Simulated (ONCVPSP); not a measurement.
# Scattering properties, ONCV potential for lithium

ONCVPSP 4.0.1 input, shortened (lines: element, Z, core and valence counts, functional; n l f; lmax; l rc ep ncon nbas qcut; lloc lpopt rc5 dvloc0; l nproj debl; icmod fcfact rcfact), revPBE, scalar-relativistic:

```
  Li 3.00    1    1  -102130      upf
    1    0    2.00
    2    0    0.50
    2
    0    3.10    0.00    4    9    1.80
    1    2.45    0.20    4    9    3.10
    2    3.00    0.38    3    7    2.90
    4    1    2.25    6.00
    0    2    0.90
    1    2    1.40
    2    2    1.50
    0    0.00    0.00
```

In the p channel the program set the typed energies aside and used 0.050, 1.450 Ha.

The phase is arctan(r·R′/R) of the radial function R(r), unwrapped; energies in Ha, scanned from -2 to 5 Ha. A pole is an energy at which the radial function vanishes at the test radius. The pseudo phase is shifted by a multiple of π to meet the all-electron one at the reference energy, and phase errors are pseudo minus all-electron; the curves can meet again beyond the range given. Levels narrower than the energy grid can be missing from the lists of poles.

```tsv
channel	radius (bohr)	reference energy (Ha)	poles, all-electron	poles, pseudo	unbroken range about the reference energy with phases within 0.05 rad	phase error 1 Ha above the reference energy (rad)
s	3.14	-0.20	0.30, 2.42	0.29, 2.25	below 2.6	-0.000
p	2.49	0.05	0.64, 3.41	0.64, 3.60	below 4.1	+0.001
d	3.05	0.38	1.20, 3.62	1.20, 3.73	below 4.4	+0.000
```

Phases in the d channel:

```tsv
E (Ha)	all-electron	pseudo
-1.98	1.377	1.377
-1.62	1.353	1.353
-1.26	1.320	1.320
-0.90	1.267	1.267
-0.54	1.171	1.171
-0.18	0.932	0.932
0.18	-0.029	-0.029
0.54	-1.156	-1.156
0.90	-1.450	-1.450
1.26	-1.591	-1.591
1.62	-1.736	-1.736
1.98	-2.190	-2.189
2.34	-4.184	-4.178
2.70	-4.529	-4.524
3.06	-4.630	-4.623
3.42	-4.687	-4.678
3.78	-4.733	-4.718
4.14	-4.783	-4.755
4.50	-4.861	-4.798
4.86	-5.080	-4.860
```

The ONCVPSP run behind this took 3.8 s of wall time on one thread (processor not recorded).
